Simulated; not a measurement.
Consider the cleavage of the Si–Ge bond: `S[SiH2][GeH3]` + `BNC` → `BN(C)[SiH2]S` + GeH₄.

Calculated with an electronic-structure code (gas phase, PBE0-D4/def2-TZVP geometries, no zero-point term in ΔE). CCSD(T)/CBS adds triple-zeta CCSD(T) − MP2 to the extrapolated MP2 energy (def2 sets, frozen cores). DFT in def2-TZVPP. For Ge outer-core shells are correlated without core-valence functions, which leaves a few kJ/mol of doubt a bond. Scalar relativity is left out up to krypton. One conformer a species, not always the lowest.

`S[SiH2][GeH3]`:

Z-matrix (Å, degrees):
```
Si
Ge 1 2.378
S 1 2.143 2 110.9
H 1 1.485 2 111.1 3 115.5
H 1 1.488 2 110.3 3 -123.9
H 2 1.539 1 111.4 3 176.3
H 2 1.539 1 109.3 3 56.7
H 2 1.536 1 110.3 3 -62.5
H 3 1.344 1 94.8 2 -55.2
```

`BNC`:

```xyz
9

B    -1.249   -0.275    0.589
N     0.051   -0.494    0.172
C     0.909    0.439   -0.521
H    -1.757    0.788    0.373
H    -1.829   -1.157    1.155
H     0.482   -1.387    0.352
H     0.367    1.373   -0.673
H     1.814    0.657    0.053
H     1.212    0.056   -1.500
```

`BN(C)[SiH2]S`:

Z-matrix (Å, degrees):
```
C
N 1 1.461
H 1 1.095 2 111.2
H 1 1.090 2 109.6 3 120.0
H 1 1.095 2 111.2 3 -120.2
Si 2 1.752 1 112.9 3 62.9
B 2 1.396 1 121.4 3 -119.2
S 6 2.119 2 115.3 1 -172.8
H 6 1.485 2 108.7 1 -55.3
H 6 1.486 2 107.4 1 62.8
H 7 1.200 2 118.8 1 0.6
H 7 1.195 2 119.9 1 -179.1
H 8 1.344 6 94.9 2 -68.8
```

GeH₄:

```xyz
5

Ge    0.000    0.000    0.000
H    -0.096    1.154   -1.006
H     1.368    0.038    0.692
H    -0.163   -1.336   -0.737
H    -1.109    0.144    1.051
```

| level | ΔE (kJ/mol) |
| --- | --- |
| PBE-D4 | -5.7 |
| r2SCAN-D4 | -16.1 |
| PBE0-D4 | -9.9 |
| ωB97M-V | -23.7 |
| PBE | -0.9 |
| CCSD/def2-TZVPP | -23.2 |
| CCSD(T)/def2-TZVPP | -24.0 |
| CCSD/CBS(def2) | -20.7 |

Problem. What does CCSD(T)/CBS give? (Estimate.)

Solution. The calculation gave: -21.5 kJ/mol. The listed levels differ from it by 15.8, 5.4, 11.6, -2.2, 20.6, -1.7, -2.5, 0.8 kJ/mol.

Largest T1 diagnostic among the species: 0.012.

The D4 term adds −7.5 kJ/mol with B3LYP and −4.1 kJ/mol with PBE0; it sums over pairs of atoms, weighted by their polarisabilities, and B3LYP, whose exchange is more repulsive, gets the larger term. From PBE to PBE0 (25 % exact exchange), in def2-TZVPP and without D4, ΔE moves by −4.9 kJ/mol.

B3LYP here is the variant with VWN-RPA as its local correlation; programs differ in this.

CCSD(T)/CBS has its own doubt, a few kJ/mol and more with outer-core shells, so smaller differences from it don't rank the levels.

Wall-clock times of runs on species here (5 to 13 atoms): PBE-D4/def2-TZVPP single point (4 runs), 0.8 to 6 s each; B97M-V/def2-TZVPP single point (3 runs), 2.3 to 22 s each; r2SCAN-D4/def2-TZVPP single point (4 runs), 1.4 to 13 s each; wB97M-V/def2-TZVPP single point (4 runs), 2.8 to 31 s each; PBE0-D4/def2-TZVP vibrational analysis (3 runs), 17 s to 4.4 min each; CCSD(T)/def2-TZVPP single point (4 runs), 2.8 s to 4.6 min each. They ran on 2 to 4 threads of various Arm Neoverse processors (where recorded). Some hosts were shared, so the times are rough. The program was a development build.
